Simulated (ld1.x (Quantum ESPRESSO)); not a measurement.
# Scattering properties, TM potential for protactinium (Pa)

protactinium, norm-conserving Troullier–Martins (Kleinman–Bylander form), made with ld1.x (Quantum ESPRESSO) 7.5 (PBE, fully relativistic). Core [Xe] 4f14 5d10, reference 5f2 6s2 6p6 6d1 7s0 7p0 (charge +2). Waves: 6s (bound): rc 1.95 bohr; 6p (bound): rc 1.75 bohr; 6d (bound): rc 3.60 bohr; 5f (bound): rc 1.95 bohr. Local part: all-electron potential smoothed inside 2.00 bohr (lloc = -1). Core correction: Bessel-smoothed model core inside 1.80 bohr.

Open shells are filled in proportion to 2j + 1 (rel_dist='average').

The phase is arctan(r·u′/u) with u = r·R(r), unwrapped; energies in Ry, scanned from -6 to 5 Ry. A pole is an energy at which the radial function vanishes at the test radius. The pseudo phase is shifted by a multiple of π to meet the all-electron one at the reference energy, and phase errors are pseudo minus all-electron; the curves can meet again beyond the range given. Levels narrower than the energy grid can be missing from the lists of poles.

```tsv
channel	radius (bohr)	reference energy (Ry)	poles, all-electron	poles, pseudo	unbroken range about the reference energy with phases within 0.05 rad	phase error 1 Ry above the reference energy (rad)
s	3.89	-4.28	-4.27, -0.19, 4.24	-4.27, -0.69, 0.40, 4.62	below -1.6	-0.000
p1/2	3.89	-3.04	-3.02, 0.51	-3.02, 0.45, 4.36	below -0.8	-0.000
p3/2	3.89	-2.43	-2.38, 1.00	-2.38, 0.81, 3.41	below -0.7	-0.002
d3/2	3.89	-1.06	-0.77, 2.50	-0.77, 2.07	below 0.3	-0.012
d5/2	3.89	-1.01	-0.69, 2.64	-0.69, 2.09	below 0.3	-0.013
f5/2	3.89	-1.13	-1.09, 1.32	-1.09, 1.37	below 2.4	+0.014
f7/2	3.89	-1.07	-1.04, 1.35	-1.04, 1.40	below 2.5	+0.016
```

A Bessel basis up to 400 Ry misses an occupied level by 0.11 Ry, so cutoffs and ghosts were not judged.

Phases in the p1/2 channel:

| E (Ry) | all-electron | pseudo |
| --- | --- | --- |
| -6.00 | 1.453 | 1.453 |
| -5.48 | 1.445 | 1.445 |
| -4.96 | 1.437 | 1.437 |
| -4.44 | 1.425 | 1.425 |
| -3.92 | 1.410 | 1.410 |
| -3.40 | 1.382 | 1.382 |
| -2.88 | -1.729 | -1.729 |
| -2.36 | -1.794 | -1.794 |
| -1.84 | -1.867 | -1.867 |
| -1.32 | -2.050 | -2.053 |
| -0.80 | -3.157 | -3.208 |
| -0.28 | -4.447 | -4.463 |
| 0.24 | -4.660 | -4.670 |
| 0.76 | -4.753 | -4.766 |
| 1.28 | -4.832 | -4.855 |
| 1.80 | -4.951 | -5.024 |
| 2.32 | -5.360 | -6.127 |
| 2.84 | -7.228 | -7.547 |
| 3.36 | -7.645 | -7.735 |
| 3.88 | -7.753 | -7.809 |
| 4.40 | -7.806 | -7.858 |
| 4.92 | -7.842 | -7.905 |

Cost: the calculation behind this took 10 s on one thread (processor not recorded).
